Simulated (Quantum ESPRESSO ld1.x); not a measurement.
Results of a calculation; reference values are marked as such.
Question: The aim is neutral neptunium in [Rn] 5f4 6d1 7s2. This ld1.x (Quantum ESPRESSO 7.5) run was made with `OMP_NUM_THREADS=1 ld1.x < ld1.in > ld1.out`. Can the result be used? Name any fault.

```
 &input
    zed=93.0,
    iswitch=1,
    rel=2,
    dft='PBE',
    config='[Rn] 5f4 6d1 7s2',
    lsmall=.true.,
    cau_fact=83.89,
    prefix='ld1',
    max_out_wfc=37,
    file_charge='ld1.rho',
 /
```

Output (excerpt):

```
     Program LD1 v.7.5 starts

 %%%%%%%%%%%%%%%%%%%%%%%%%%%%%%%%%%%%%%%%%%%%%%%%%%%%%%%%%%%%%%%%%%%%%%%%%%%%%%
     Error in routine dirsol (1):
     no classical turning point found
 %%%%%%%%%%%%%%%%%%%%%%%%%%%%%%%%%%%%%%%%%%%%%%%%%%%%%%%%%%%%%%%%%%%%%%%%%%%%%%

     stopping ...
```

Answer: No (crashed). The line at issue: cau_fact=83.89. The program stops in dirsol with "no classical turning point found": with c below Z the Dirac equation of a point nucleus has no 1s solution. The sound input gives -28879.51 hartree.

Timing: of two timed runs behind this (1 unconverged or failed), the shorter lasted 0.51 s of wall time and the longer 0.95 s, on one thread of Intel Xeon at 2.6 GHz. The hosts were shared with other jobs.
